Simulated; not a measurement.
Mulliken charges of CH5FOSi2, SMILES `F[SiH]1C[SiH2]O1` from B3LYP/def2-TZVPP (PBE0-D4/def2-TZVP geometry).

| atom | x (Å) | y (Å) | z (Å) | charge (e) |
| --- | --- | --- | --- | --- |
| F1 | -2.497 | 0.085 | 0.067 | -0.316 |
| Si2 | -1.034 | 0.608 | 0.410 | 0.722 |
| C3 | 0.213 | 0.316 | -0.955 | -0.434 |
| Si4 | 0.961 | -0.849 | 0.326 | 0.500 |
| O5 | -0.244 | -0.435 | 1.425 | -0.456 |
| H6 | -1.196 | 1.958 | 0.987 | -0.095 |
| H7 | -0.183 | -0.144 | -1.861 | 0.117 |
| H8 | 0.829 | 1.176 | -1.222 | 0.115 |
| H9 | 2.304 | -0.472 | 0.830 | -0.077 |
| H10 | 0.932 | -2.295 | -0.003 | -0.076 |

Q: By hand: the dipole of these point charges (1 e Å = 4.8032 D).

A: Σ q r = (0.481, 0.192, -0.313) e Å, of length 0.605 e Å = 2.91 D.

Q: How does the dipole of the full density compare? (Estimate.)

A: the program gave: (0.333, 0.151, -0.278) e Å, 2.21 D; the point charges give 1.32 times that, at 6° from its direction.

Point charges leave out the atoms' own dipoles, such as those of lone pairs, and Mulliken's split depends on the basis, so the two needn't agree.

B3LYP here is the variant with VWN-RPA as its local correlation; programs differ in this.

Wall times of runs on this molecule (10 atoms): PBE0-D4/def2-TZVPP single point, 2.1 s; PBE0-D4/def2-TZVP relaxation, 19 s. They ran on 4 threads of Arm Neoverse V2. The hosts were shared, and the program was a development build.
